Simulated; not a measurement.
Someone proposes this structure and relaxes it. [GeH3(OH)2]−, start shape: pentagonal planar, second arrangement of the ligands; pre-relaxed with PBE0-D3(BJ)/def2-TZVPD. The geometry shown is the pre-relaxed one.

```xyz
8

Ge    -0.3369    -0.3507    -0.0628
O      1.2967    -0.8707     0.7834
H      1.8299    -0.0739     0.8258
O      0.4421     1.3520    -0.1367
H     -0.2283     1.8895    -0.5636
H     -1.6538     0.3625    -0.8187
H     -1.1898    -0.8662     1.1557
H     -0.1599    -1.4424    -1.1831
```
Charge -1, spin multiplicity 1.

The numbers are results of frozen-core MP2/def2-TZVPD, restricted, not measurements.

After 5 energy evaluations the energy has fallen by 0.17 kcal/mol and the intended bonds are there, in a shape that is distorted trigonal bipyramidal, trans H/O. The end point (Cs): probably a shallow saddle point (59i cm⁻¹; another run reaches a lower structure with the same bonds). The lowest imaginary mode moves mainly H3, H8, H7, H6. The symmetry of the start probably held the run here.
A push along the imaginary mode changes the energy by only 0.00 kcal/mol: the bonds are those of the previous point, in a shape that is distorted trigonal bipyramidal, trans H/O (now against before: the same arrangement of ligands, with one O–H twisted slightly out of the former mirror plane). The end point (C1): minimum.

Final distances Ge1–O2 1.919 Å, Ge1–O4 1.879 Å, Ge1–H6 1.655 Å, Ge1–H7 1.563 Å, Ge1–H8 1.561 Å; angles at Ge1 84, 86, 90, 93, 94, 95, 112, 121, 127, 170°.

Another start of this set ends 3.81 kcal/mol lower at this level (trigonal bipyramidal, trans O/O; that end against this one: Ge–H 1.54/1.56 against 1.56/1.65 Å; Ge–O 1.97 against 1.88/1.92 Å; bond angles of the same kind differing by up to 89°; C2v). Bonds are judged by distance (1.2 times the sum of covalent radii, 1.32 for bridging hydrogen, 1.5 where pieces are held stiffly; atoms across a flat four-ring of two O, N, S or halogen bridges, and doubly bridged s-block atoms, are not joined).
